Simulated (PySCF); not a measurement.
Atomic charges by several schemes

C7H11O3 (charge -1).
Z-matrix (Å and degrees, GFN2-xTB geometry), rows numbered from 1:
```
C 
O   1  1.4014
C   2  1.4206  1  112.90
C   3  1.5338  2  115.09  1    66.13
O   4  1.2467  3  119.15  2     2.07
C   4  1.4155  3  117.16  2  -177.49
C   6  1.5111  4  115.31  3   179.66
C   6  1.4042  4  124.66  3    -0.32
C   8  1.5384  6  116.06  4   179.50
O   8  1.2472  6  127.05  4    -0.42
H   1  1.0916  2  106.83  3   177.65
H   1  1.1017  2  110.95  3    58.65
H   1  1.0932  2  111.28  3   -62.77
H   3  1.0990  2  110.09  1   -57.59
H   3  1.0916  2  105.75  1  -173.34
H   7  1.0935  6  112.22  4   119.06
H   7  1.0886  6  107.57  4     0.01
H   7  1.0937  6  112.25  4  -119.18
H   9  1.0888  8  110.73  6    59.93
H   9  1.0892  8  108.76  6   179.78
H   9  1.0891  8  110.72  6   -60.31
```

Density: PBE0/pcSseg-1 (PySCF); schemes: Mulliken, IAO, Hirshfeld and ESP-fitted. Isolated species at its GFN2-xTB geometry (one conformer only). The pcSseg-1 basis has no diffuse functions, a weakness for an anion.

**Question.** At which atom do the 4 schemes differ most?

**Answer.** At C8: from +0.080 (Hirshfeld) to +0.684 e (ESP-fitted), 0.604 e apart.

**Question.** For which atoms does the sign change between the 4 schemes (beyond +0.03 e in one, beyond −0.03 e in another)?

**Answer.** C3.

**Question.** Do the Mulliken, IAO, Hirshfeld and ESP-fitted schemes agree on where the charge is lowest?

**Answer.** The schemes don't all agree: Mulliken C6 (-0.542); IAO O10 (-0.594); Hirshfeld O10 (-0.343); ESP-fitted O10 (-0.690).

**Question.** Tabulate the Mulliken, IAO, Hirshfeld and ESP-fitted charges.

**Answer.** In e:

```json
{"atom": "C1", "environment": "methoxy carbon", "Mulliken": "-0.013", "IAO": "-0.200", "Hirshfeld": "-0.065", "ESP-fitted": "-0.155"}
{"atom": "O2", "environment": "ether oxygen", "Mulliken": "-0.530", "IAO": "-0.404", "Hirshfeld": "-0.171", "ESP-fitted": "-0.312"}
{"atom": "C3", "environment": "sp3 carbon bound to oxygen", "Mulliken": "+0.113", "IAO": "-0.095", "Hirshfeld": "-0.029", "ESP-fitted": "-0.224"}
{"atom": "C4", "environment": "ketone carbonyl carbon", "Mulliken": "+0.245", "IAO": "+0.297", "Hirshfeld": "+0.081", "ESP-fitted": "+0.508"}
{"atom": "O5", "environment": "ketone oxygen", "Mulliken": "-0.516", "IAO": "-0.577", "Hirshfeld": "-0.329", "ESP-fitted": "-0.551"}
{"atom": "C6", "environment": "carbon bonded to 3 C", "Mulliken": "-0.542", "IAO": "-0.255", "Hirshfeld": "-0.121", "ESP-fitted": "-0.458"}
{"atom": "C7", "environment": "allylic carbon", "Mulliken": "-0.147", "IAO": "-0.418", "Hirshfeld": "-0.152", "ESP-fitted": "-0.301"}
{"atom": "C8", "environment": "vinylic carbon bearing oxygen", "Mulliken": "+0.174", "IAO": "+0.305", "Hirshfeld": "+0.080", "ESP-fitted": "+0.684"}
{"atom": "C9", "environment": "allylic carbon", "Mulliken": "-0.258", "IAO": "-0.464", "Hirshfeld": "-0.149", "ESP-fitted": "-0.625"}
{"atom": "O10", "environment": "enolate oxygen", "Mulliken": "-0.517", "IAO": "-0.594", "Hirshfeld": "-0.343", "ESP-fitted": "-0.690"}
{"atom": "H11", "environment": "methyl hydrogen", "Mulliken": "+0.073", "IAO": "+0.124", "Hirshfeld": "+0.025", "ESP-fitted": "+0.082"}
{"atom": "H12", "environment": "methyl hydrogen", "Mulliken": "+0.045", "IAO": "+0.093", "Hirshfeld": "+0.014", "ESP-fitted": "+0.059"}
{"atom": "H13", "environment": "methyl hydrogen", "Mulliken": "+0.107", "IAO": "+0.143", "Hirshfeld": "+0.017", "ESP-fitted": "+0.096"}
{"atom": "H14", "environment": "methylene hydrogen", "Mulliken": "+0.106", "IAO": "+0.130", "Hirshfeld": "+0.013", "ESP-fitted": "+0.131"}
{"atom": "H15", "environment": "methylene hydrogen", "Mulliken": "+0.121", "IAO": "+0.159", "Hirshfeld": "+0.028", "ESP-fitted": "+0.135"}
{"atom": "H16", "environment": "methyl hydrogen", "Mulliken": "+0.076", "IAO": "+0.106", "Hirshfeld": "+0.010", "ESP-fitted": "+0.063"}
{"atom": "H17", "environment": "methyl hydrogen", "Mulliken": "+0.105", "IAO": "+0.153", "Hirshfeld": "+0.013", "ESP-fitted": "+0.084"}
{"atom": "H18", "environment": "methyl hydrogen", "Mulliken": "+0.075", "IAO": "+0.105", "Hirshfeld": "+0.009", "ESP-fitted": "+0.065"}
{"atom": "H19", "environment": "methyl hydrogen", "Mulliken": "+0.099", "IAO": "+0.130", "Hirshfeld": "+0.025", "ESP-fitted": "+0.140"}
{"atom": "H20", "environment": "methyl hydrogen", "Mulliken": "+0.087", "IAO": "+0.134", "Hirshfeld": "+0.018", "ESP-fitted": "+0.131"}
{"atom": "H21", "environment": "methyl hydrogen", "Mulliken": "+0.099", "IAO": "+0.129", "Hirshfeld": "+0.025", "ESP-fitted": "+0.138"}
```

Mean size of the charges over all atoms: ESP-fitted 0.268 e, IAO 0.239 e, Mulliken 0.193 e, Hirshfeld 0.082 e. Each set sums to the total charge, -1, to within 0.001 e. The IAO scheme projects the occupied orbitals on a minimal set of polarised atomic orbitals and counts the electrons in each atom's part of it.

**Question.** Sum the charges by element.

**Answer.** 
```tsv
element	atoms	Mulliken	IAO	Hirshfeld	ESP-fitted
C	7	-0.429	-0.830	-0.354	-0.571
O	3	-1.563	-1.575	-0.844	-1.554
H	11	+0.992	+1.405	+0.198	+1.124
```

**Question.** How closely do the schemes follow one another over all atoms?

**Answer.** Correlation coefficient and root-mean-square difference: IAO with Hirshfeld 0.96, 0.172 e; IAO with ESP-fitted 0.94, 0.124 e; Mulliken with Hirshfeld 0.91, 0.155 e; Hirshfeld with ESP-fitted 0.89, 0.242 e; Mulliken with IAO 0.89, 0.127 e; Mulliken with ESP-fitted 0.85, 0.184 e.

The PBE0/pcSseg-1 NMR shielding run behind this (21 atoms in its input) took 86 s of wall time on one thread (processor not recorded).
